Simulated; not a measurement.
Species: Md. Configuration: [Rn] 5f13 7s1 7p1 (not the ground configuration). All-electron calculation, scalar-relativistic Kohn-Sham, PBE, spin-polarised, spherical densities, finite nucleus; open shells are filled with parallel spins first (spin-orbit coupling, left out, can overturn this in heavy ions); Fermi nuclear charge, rms radius 5.89 fm (estimated from 0.836 A^(1/3) + 0.57 fm). Program: a radial shooting solver on a logarithmic mesh with Libxc functionals.

X-ray form factor f0, the Fourier transform of the density (f0(0) = 101):

sin(theta)/lambda (1/angstrom)  f0 (electrons)
0.05                                    99.308
0.1                                     95.684
0.15                                    91.376
0.2                                     86.656
0.25                                    81.761
0.3                                     76.954
0.4                                     68.266
0.5                                     61.091
0.6                                     55.220
0.8                                     46.206
1                                       39.593
1.25                                    33.344
1.5                                     28.328
2                                       20.621

The calculation behind this took 0.39 s on one thread (processor not recorded).
